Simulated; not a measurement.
Species: Rb2+. Configuration: [Ar] 3d10 4s1 4p5 5s1 (not the ground configuration). All-electron calculation, scalar-relativistic Kohn-Sham, PBE, spin-polarised, spherical densities, finite nucleus; open shells are filled with parallel spins first (spin-orbit coupling, left out, can overturn this in heavy ions); Fermi nuclear charge, rms radius 4.2036 fm. Program: a radial shooting solver on a logarithmic mesh with Libxc functionals.

Normalised radial functions P(r) = r R(r), r in bohr:

| r | 5s up |
|---|---|
| 0.005658 | 0.0445 |
| 0.007546 | 0.0543 |
| 0.01006 | 0.0645 |
| 0.01332 | 0.0732 |
| 0.01776 | 0.0786 |
| 0.02369 | 0.0766 |
| 0.03134 | 0.0630 |
| 0.04181 | 0.0327 |
| 0.05531 | -0.0135 |
| 0.07378 | -0.0716 |
| 0.0984 | -0.1206 |
| 0.1302 | -0.1299 |
| 0.1736 | -0.0720 |
| 0.2316 | 0.0499 |
| 0.3064 | 0.1716 |
| 0.4087 | 0.2011 |
| 0.5451 | 0.0707 |
| 0.7213 | -0.1575 |
| 0.962 | -0.3316 |
| 1.283 | -0.2727 |
| 1.698 | 0.0380 |
| 2.264 | 0.4317 |
| 3.02 | 0.6354 |
| 3.996 | 0.5381 |
| 5.33 | 0.2771 |
| 7.108 | 0.0814 |
| 9.405 | 0.0123 |

5s up: eigenvalue -15.911 eV, 4 radial nodes at r = 0.0514, 0.208, 0.598, 1.65 bohr, <r> = 3.43 bohr, 90 % of the charge inside 4.90 bohr.

Cost: the run behind this took 2.9 s of wall time on one thread (processor not recorded).
